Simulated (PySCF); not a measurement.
Species: CH₉FOSi₃.
Atom-mapped SMILES: `[F:1][CH2:2][SiH2:3][O:4][SiH2:5][SiH3:6]` (hydrogens: H7, H8 on C2; H9, H10 on Si3; H11, H12 on Si5; H13, H14, H15 on Si6)

Torsions of this conformer, `[F:1][CH2:2][SiH2:3][O:4][SiH2:5][SiH3:6]`: F1–C2–Si3–O4 -55°, C2–Si3–O4–Si5 53°, Si3–O4–Si5–Si6 41°.

The closed-shell ground state was solved at several levels (PySCF, density fitting, gas phase, non-relativistic). Geometry: PBE0-D3(BJ)/def2-SVP, one conformer, isolated molecule.

```csv
level,basis functions,total energy (Eh),HOMO (eV),LUMO (eV),gap (eV),dipole (D)
B97-D/pcSseg-1,168,-1086.9248,-6.71,-1.04,5.67,1.60
PBE0/pcSseg-1,168,-1086.4709,-7.91,-0.37,7.54,1.65
KT3/pcSseg-1,168,-1096.8030,-6.80,-1.22,5.58,1.52
PBE/pcSseg-1,168,-1086.3825,-6.70,-1.23,5.47,1.57
LDA/pcSseg-1,168,-1082.0208,-6.78,-1.48,5.30,1.61
BP86/pcSseg-1,168,-1087.1581,-6.81,-1.30,5.51,1.60
BLYP/pcSseg-1,168,-1087.0167,-6.57,-1.02,5.55,1.58
HF/pcSseg-1,168,-1084.1934,-10.71,2.98,13.69,1.88
PBE0/def2-SVP,141,-1086.0792,-7.85,-0.20,7.65,1.57
LC-wPBE/pcSseg-1,168,-1086.6812,-10.50,1.84,12.34,1.68
PBE0/def2-TZVP,258,-1086.6516,-7.86,-0.52,7.34,1.52
mPW1PW91/pcSseg-1,168,-1087.0479,-7.94,-0.35,7.59,1.65
```

Task: Estimate the row for PBE0/6-31G, a basis of 84 functions; the other rows only guide the guess.

Result: Total energy -1086.2919 Eh, HOMO -7.72 eV, LUMO -0.08 eV, gap 7.64 eV, dipole 1.71 D.

Task: Over all these levels, which gives the widest orbital gap and which the narrowest?

Result: HF/pcSseg-1 (Hartree–Fock, all exact exchange) has the widest, 13.69 eV, and LDA/pcSseg-1 (LDA) the narrowest, 5.30 eV. The two share the basis. From the narrowest to the widest the HOMO moves by -3.93 eV and the LUMO by +4.46 eV.

Task: How much does the basis alone move the frontier levels among the 4 PBE0 rows (the withheld one included)?

Result: The HOMO by 0.19 eV and the LUMO by 0.44 eV. By rising basis size (HOMO, LUMO in eV): 6-31G -7.72, -0.08; def2-SVP -7.85, -0.20; pcSseg-1 -7.91, -0.37; def2-TZVP -7.86, -0.52.

Task: In the pcSseg-1 basis, how does the gap go with the fixed share of exact exchange?

Result: LDA (0 %) 5.30 eV; PBE (0 %) 5.47 eV; BP86 (0 %) 5.51 eV; BLYP (0 %) 5.55 eV; KT3 (0 %) 5.58 eV; B97-D (0 %) 5.67 eV; PBE0 (25 %) 7.54 eV; mPW1PW91 (25 %) 7.59 eV; HF (100 %) 13.69 eV. Each rise in the share widens the gap here.

Task: How far do the dipole and the HOMO energy spread over the levels?

Result: The dipole runs from 1.52 to 1.88 D (mean 1.63 D) and the HOMO from -10.71 to -6.57 eV.

B97-D is run here without its empirical dispersion term; that term would change no orbital, density or response property at a fixed geometry.

Cost: 12 timed runs behind this (inputs of 15 atoms) took 9 to 38 s of wall time each (median 20 s), on one thread (processor not recorded). Of these: PBE0/6-31G NMR shielding, 9 s; PBE0/def2-SVP NMR shielding, 14 s; PBE0/pcSseg-1 NMR shielding, 16 s; B97-D/pcSseg-1 NMR shielding, 20 s; PBE/pcSseg-1 NMR shielding, 24 s; PBE0/def2-TZVP NMR shielding, 38 s. Each time covers all that its run computed.
